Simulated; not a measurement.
Reactions of C$_{4}$H$_{12}$ClNSi, SMILES `CC(C)N(C)[SiH2]Cl`.

Gas-phase electronic energies from the program, PBE0-D4/def2-TZVP geometries. CCSD(T)/CBS adds triple-zeta CCSD(T) − MP2 to the extrapolated MP2 energy (def2 sets, frozen cores). This one scheme is used for every species. DFT in def2-TZVPP. For Ge, Se outer-core shells are correlated without core-valence functions, which leaves a few kJ/mol of doubt a bond. Scalar relativity is left out up to krypton. One conformer a species, not always the lowest.

```json
{"reaction": "`CC(C)N(C)[SiH2]Cl` + `[GeH2]` → `C[CH](C)[GeH]` + `CN[SiH2]Cl`", "PBE0-D4 (kcal/mol)": "-8.3", "CCSD(T)/CBS(def2) (kcal/mol)": "-9.5"}
{"reaction": "`CC(C)N(C)[SiH2]Cl` + `[NH2][AlH2]` → `[AlH2][NH][SiH2]Cl` + `CNC(C)C`", "PBE0-D4 (kcal/mol)": "-0.7", "CCSD(T)/CBS(def2) (kcal/mol)": "-0.8"}
{"reaction": "`CC(C)N(C)[SiH2]Cl` + `OB(O)Cl` → `CC(C)OB(O)Cl` + `CN[SiH2]Cl`", "PBE0-D4 (kcal/mol)": "2.7", "CCSD(T)/CBS(def2) (kcal/mol)": "2.7"}
{"reaction": "`CC(C)N(C)[SiH2]Cl` + `CN[SiH3]` → `CN([SiH3])[SiH2]Cl` + `CNC(C)C`", "PBE0-D4 (kcal/mol)": "-1.4", "CCSD(T)/CBS(def2) (kcal/mol)": "-1.9"}
{"reaction": "`CC(C)N(C)[SiH2]Cl` + `[SH][GeH2][Cl]` → `Cl[SiH2][S][GeH2][Cl]` + `CNC(C)C`", "PBE0-D4 (kcal/mol)": "-1.6", "CCSD(T)/CBS(def2) (kcal/mol)": "-0.4"}
{"reaction": "`CC(C)N(C)[SiH2]Cl` + `C[SeH]` → `C[Se][SiH2]Cl` + `CNC(C)C`", "PBE0-D4 (kcal/mol)": "-1.4", "CCSD(T)/CBS(def2) (kcal/mol)": "-0.3"}
{"reaction": "`CC(C)N(C)[SiH2]Cl` + `[NH2][GeH2][Cl]` → `Cl[SiH2][NH][GeH2][Cl]` + `CNC(C)C`", "PBE0-D4 (kcal/mol)": "-0.1", "CCSD(T)/CBS(def2) (kcal/mol)": "-0.6"}
{"reaction": "`CC(C)N(C)[SiH2]Cl` + `[SH][GeH3]` → `Cl[SiH2][S][GeH3]` + `CNC(C)C`", "PBE0-D4 (kcal/mol)": "-0.7", "CCSD(T)/CBS(def2) (kcal/mol)": "0.2"}
```

Largest T1 diagnostic: 0.012, for `[GeH2]`.

Wall times of runs on species here (3 to 19 atoms): PBE0-D4/def2-TZVPP single point (19 runs), 0.55 to 15 s each on 2 to 4 threads, plus one NVIDIA H100 GPU for 4 of the runs; PBE0-D4/def2-TZVP vibrational analysis (15 runs), 3 s to 4 min each on 2 to 4 threads. They ran on various AMD EPYC and Arm Neoverse processors (where recorded). Some hosts and some GPUs were shared, so the times are rough. The program was a development build.
